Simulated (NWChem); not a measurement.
|  | SMILES | formula | geometry optimised at |
|---|---|---|---|
| A | C[C@@H](S)C=O | C3H6OS | PBE0/def2-SVP |
| B | O[SiH2]C(F)F | CH4F2OSi | B3LYP/6-31G* (spherical d) |
| C | CC(C)C#N | C4H7N | B3LYP/6-31G* (spherical d) |
| D | C1[O][GeH2][O]1 | CH4GeO2 | B3LYP/6-31G* (spherical d) |

Question: Rank by dipole moment, lowest first, as NWChem gives it at B3LYP/def2-TZVP. Flexible species stand in one conformer each, which need not be the lowest.

Answer: B (1.23 D), D (1.60 D), A (2.80 D), C (4.15 D)
